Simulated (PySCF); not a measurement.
Values are calculated unless marked as measured or tabulated.
Si3GePH10

The system: Si3GePH10, a small molecule (built as: Si site whose three back bonds go to SiH3, GeH3, PHSiH3); neutral, doublet. The structure, one conformer, was relaxed in the gas phase by PBE0-D3(BJ)/def2-SVP. No frequency run checks that it is a minimum.

SMILES: [SiH3]P[Si]([SiH3])[GeH3]

Coordinates in Å:
```
Si1    -0.222   -0.216   -0.537
Si2     1.279    1.424   -1.266
Ge3     0.024   -2.280   -1.702
P4      0.099   -0.550    1.670
Si5    -1.138    1.195    2.417
H6      0.956    1.783   -2.681
H7      2.696    0.941   -1.208
H8      1.157    2.647   -0.415
H9     -0.282   -2.069   -3.197
H10    -0.965   -3.314   -1.131
H11     1.456   -2.836   -1.563
H12    -0.918   -1.539    1.847
H13    -1.194    1.136    3.909
H14    -0.428    2.440    2.000
H15    -2.528    1.211    1.872
```

EPR values by unrestricted B3LYP, IGLO-III on P Si, def2-TZVP-core on Ge, pcH-1 on H (-core: s and p functions uncontracted, three tight s functions added).

Predict g and the largest hyperfine couplings. Where does the spin sit?

g = 2.0015, 2.0063, 2.0081. The spin sits on Si1 (83 %, bonded to 1 Ge + 1 P + 1 Si) by Mulliken populations.
```json
{"atom": "Si1", "isotope": "29Si", "isotropic (MHz)": "-362.8", "dipolar, principal values (MHz)": "-147.1, 72.7, 74.4"}
{"atom": "P4", "isotope": "31P", "isotropic (MHz)": "56.9", "dipolar, principal values (MHz)": "-50.1, -41.9, 92.1"}
{"atom": "H11", "isotope": "1H", "isotropic (MHz)": "67.5", "dipolar, principal values (MHz)": "-1.5, -0.7, 2.2"}
{"atom": "H7", "isotope": "1H", "isotropic (MHz)": "62.6", "dipolar, principal values (MHz)": "-2.1, -0.2, 2.3"}
{"atom": "Si5", "isotope": "29Si", "isotropic (MHz)": "-42.6", "dipolar, principal values (MHz)": "-4.8, 2.3, 2.5"}
{"atom": "Si2", "isotope": "29Si", "isotropic (MHz)": "-24.4", "dipolar, principal values (MHz)": "-8.0, 2.6, 5.3"}
```

How do the isotropic couplings move with BHandHLYP?

Si1 -362.8 to -400.7 MHz, P4 56.9 to 36.5 MHz, H11 67.5 to 66.4 MHz, H7 62.6 to 61.1 MHz.

Hyperfine couplings lack scalar relativity, which matters from Cu on.

Of two timed runs behind this (inputs of 15 atoms), the shorter took 4.4 min of wall time and the longer 4.8 min, on one thread of Arm Neoverse V1. The hosts were shared, so the times are rough.
